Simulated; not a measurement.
FH4SbSi: structure from calculated spectroscopic constants

These gas-phase data were calculated for one isomer of FH4SbSi at PBE0-D4/def2-SVP (harmonic, unscaled wavenumbers; equilibrium rotational constants with average atomic masses):

- rotational constants: 14.83, 1.677, 1.562 GHz
- all wavenumbers above 1500 cm⁻¹: 2244, 2227, 1966, 1952
- dipole moment: 1.30 D (PBE0/def2-TZVPD)

Candidates:

(1) `F[SiH2][SbH2]`, a singlet
(2) `[F][SbH][SiH3]`, a singlet

Problem. Which structure fits?

Solution. Candidate (1). 2 modes lie between 2000 and 2380 cm⁻¹, one for each Si–H bond, while (2) has 3.

The same quantities for all candidates:

```
     rotational constants (GHz)  wavenumbers above 1500 cm⁻¹  dipole (D)  E above the lowest, PBE0-D4/def2-SVP (kcal/mol)
(1)         14.83, 1.677, 1.562       2244, 2227, 1966, 1952        1.30                                              0.0
(2)         7.205, 2.668, 2.041       2251, 2238, 2216, 1932        2.50                                             24.6
```

Each candidate is one conformer. Atoms past krypton carry core potentials. Programs: an electronic-structure code.

Cost: 6 timed runs behind this (inputs of 7 atoms) took 1.7 to 21 s of wall time each (median 4.5 s), on 2 threads of AMD EPYC 9R45 (Zen 5). Launch command: `dft run input.yaml --threads 2 --pin off --max-ram 5220MiB --events-out events.jsonl --progress --plain --runs-dir runs`. The hosts were shared, and the program was a development build.
